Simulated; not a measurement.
Isomers of C4H2FeO4 (singlet), relaxed with B3LYP-D4/def2-SVP; total energies from the program at B2PLYP/def2-TZVP.

```json
{"isomer": "A", "description": "trans-FeH2(CO)4 (C₄H₂FeO₄)", "energy (Eh)": "-1718.02592"}
{"isomer": "B", "description": "cis-FeH2(CO)4 (C4H2FeO4)", "energy (Eh)": "-1718.04426"}
```

Correlated methods freeze 13 core orbitals; core or outer-core shells of Fe are correlated, in sets that lack core-valence functions.

A: The test of the restricted singlet for broken spin symmetry was undecided. B: The test of the restricted singlet for broken spin symmetry was undecided.

Task: Work out the relative energies (1 Eh = 2625.5 kJ/mol) and the Boltzmann populations at 1200 K from electronic energies alone (R = 8.314 J/mol/K).

Result: ΔE: A 48.2, B 0.0 kJ/mol. RT = 9.98 kJ/mol. Factors exp(−ΔE/RT): A 0.00799, B 1; sum 1.008. Populations: A 0.8 %, B 99.2 %. Zero-point energy, vibrational entropy and symmetry numbers are left out and can shift these; an error of 4 kJ/mol changes a ratio by a factor of 1.5. Over the other density-functional and correlated levels in def2 sets, the gap between B and A ranges from 31 to 61 kJ/mol.

Time and hardware: two timed runs behind this (inputs of 11 atoms) took 14 s of wall time each, on 4 threads of Arm Neoverse V1. Launch command: `dft run in.yaml --threads 4 --pin off --events-out ev --progress --plain --max-ram 4787MiB`. The hosts were shared, so the times are rough. The program was a development build.
